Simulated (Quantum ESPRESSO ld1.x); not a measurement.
Species: Fm IV. Configuration: [Rn] 5f10 7p1 (not the ground configuration). Method: scalar-relativistic Kohn-Sham, BLYP, spin-unpolarised, spherical densities, point nucleus; computed with ld1.x of Quantum ESPRESSO 7.5.

X-ray form factor f0, the Fourier transform of the density (f0(0) = 97):

sin(theta)/lambda (1/angstrom),f0 (electrons)
0.05,95.953
0.1,93.171
0.15,89.352
0.2,85.007
0.25,80.435
0.3,75.861
0.4,67.418
0.5,60.393
0.6,54.656
0.8,45.793
1,39.182
1.25,32.892
1.5,27.869
2,20.259

The run behind this took 1.5 s of wall time on one thread (processor not recorded).
